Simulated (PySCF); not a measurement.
A species of formula C2H6F2Si has this rotational fingerprint, computed with PBE0-D3(BJ)/def2-SVP geometry optimisation, gas phase in PySCF 2.14.0:

* Rotational constants: A = 3686, B = 3420, C = 3325 MHz
* Dipole components: |μa| = 0.01 D, |μb| = 2.52 D, |μc| = 0.07 D
* Inertial defect: -132.87 u·Å²
* κ: -0.47

Question: Which candidate fits, each taken in the one conformer that was computed?
A. `C[Si](C)(F)F` (SiF2Me2)
B. `[F:1][CH:2]([F:3])[CH2:4][SiH3:5]` with F1–C2–C4–Si5 -54°

Answer: A. It is C[Si](C)(F)F. The candidates at the same level (rigid rotor, commonest isotopes):

```json
{"SMILES": "C[Si](C)(F)F", "A (MHz)": "3686", "B (MHz)": "3420", "C (MHz)": "3325", "μa (D)": "0.01", "μb (D)": "2.52", "μc (D)": "0.07", "Δ (u·Å²)": "-132.87", "point group": "–", "rotor": "–"}
{"SMILES": "FC(F)C[SiH3]", "A (MHz)": "8461", "B (MHz)": "2085", "C (MHz)": "1782", "μa (D)": "1.19", "μb (D)": "1.14", "μc (D)": "0.62", "Δ (u·Å²)": "-18.49", "point group": "C1", "rotor": "near-prolate asymmetric top"}
```

`FC(F)C[SiH3]` has A 130 % too high. No structure here is proved a minimum.

Timing: of two timed runs behind this (PBE0-D3(BJ)/def2-SVP geometry optimisation; inputs of 11 atoms), the shorter took 29 s of wall time and the longer 89 s, on one thread of AMD EPYC or Arm Neoverse V1. The hosts were shared with other jobs, which can slow a run.
